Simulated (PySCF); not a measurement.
**Highest orbital energy against ionisation energy along the 6p block**

Calculated with PySCF 2.14, no spin-orbit coupling. Each cell gives −ε(HOMO) / ΔSCF in eV; NIST values include spin-orbit coupling, (s) semi-empirical, (t) theoretical.

```json
{"species": "Tl²⁺ (ANO-RCC-VTZP, spin-free X2C)", "UHF": "28.421 / 28.179", "LDA": "26.131 / 30.755", "PBE": "25.746 / 30.324", "PBE0": "26.627 / 29.967", "r2SCAN": "26.040 / 30.175", "NIST (lowest levels)": "29.852"}
{"species": "Pb²⁺ (ANO-RCC-VTZP, spin-free X2C)", "UHF": "30.119 / 29.790", "LDA": "27.800 / 32.590", "PBE": "27.370 / 32.105", "PBE0": "28.312 / 31.754", "r2SCAN": "27.577 / 31.875", "NIST (lowest levels)": "31.937"}
{"species": "Bi²⁺ (ANO-RCC-VTZP, spin-free X2C)", "UHF": "23.352 / 23.080", "LDA": "19.813 / 23.937", "PBE": "19.664 / 23.666", "PBE0": "20.765 / 23.695", "r2SCAN": "20.007 / 23.760", "NIST (lowest levels)": "25.571"}
{"species": "Po²⁺ (ANO-RCC-VTZP, spin-free X2C)", "UHF": "26.014 / 25.674", "LDA": "22.029 / 26.449", "PBE": "21.894 / 26.179", "PBE0": "23.120 / 26.252", "r2SCAN": "22.297 / 26.331", "NIST (lowest levels)": "27.3 ± 0.7 (s)"}
{"species": "At²⁺ (ANO-RCC-VTZP, spin-free X2C)", "UHF": "28.677 / 28.266", "LDA": "24.218 / 28.890", "PBE": "24.109 / 28.646", "PBE0": "25.462 / 28.770", "r2SCAN": "24.604 / 28.894", "NIST (lowest levels)": "26.58 ± 0.05 (s)"}
{"species": "Rn²⁺ (ANO-RCC-VTZP, spin-free X2C)", "UHF": "28.173 / 27.530", "LDA": "24.430 / 29.054", "PBE": "24.196 / 28.675", "PBE0": "25.459 / 28.682", "r2SCAN": "24.455 / 28.585", "NIST (lowest levels)": "29.4 ± 1 (s)"}
```

Question: How far is −ε(HOMO) from ΔSCF on average for each method, and why?

Answer: UHF 0.37 eV; LDA -4.54 eV; PBE -4.44 eV; PBE0 -3.23 eV; r2SCAN -4.11 eV. Hartree-Fock orbital energies lack relaxation and so exceed the ΔSCF value; semilocal functionals have convex E(N) from self-interaction, so their HOMO lies far too high; exact exchange moves hybrids part of the way back.
